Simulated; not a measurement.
Reactions of C2H7BOSi (`C=C(O)B[SiH3]`).

Program: an electronic-structure code. Geometries: PBE0-D4/def2-TZVP. ΔE: electronic, gas phase. CCSD(T)/CBS adds triple-zeta CCSD(T) − MP2 to the extrapolated MP2 energy (def2 sets, frozen cores). def2 core potentials past Kr. For Hf outer-core shells are correlated without core-valence functions, which leaves a few kJ/mol of doubt a bond. Each species was taken in one conformer, which may not be the lowest.

**Question.** Order these by ΔE at CCSD(T)/CBS, lowest first. (Best estimate.)
A. `C=C(O)B[SiH3]` + `C[O][Hf]([NH2])([OH])[OH]` → `C[O][Hf]([NH2])([OH])[O][SiH3]` + `BC(=C)O`
B. `C=C(O)B[SiH3]` + `CN[SiH2]O` → `CN([SiH3])[SiH2]O` + `BC(=C)O`
C. `C=C(O)B[SiH3]` + CH₃NH₂ → `CB[SiH3]` + `C=C(N)O`
D. `C=C(O)B[SiH3]` + `OB(O)F` → `OB(F)O[SiH3]` + `BC(=C)O`
E. `C=C(O)B[SiH3]` + `BOC#N` → `BOB[SiH3]` + `C=C(O)C#N`

**Answer.** E (-164.9 kJ/mol), A (-133.1 kJ/mol), D (-102.7 kJ/mol), B (-67.0 kJ/mol), C (-27.2 kJ/mol).

Largest T1 diagnostic: 0.016, for `BOC#N`.

Wall-clock times of runs on species here: PBE0-D4/def2-TZVP vibrational analysis (12 runs), 25 s to 6.5 min each. They ran on 2 threads of various AMD EPYC, Arm Neoverse and Intel Xeon processors (where recorded), plus one NVIDIA H100 GPU for 2 of the runs. Some shared hosts and GPUs; development build.
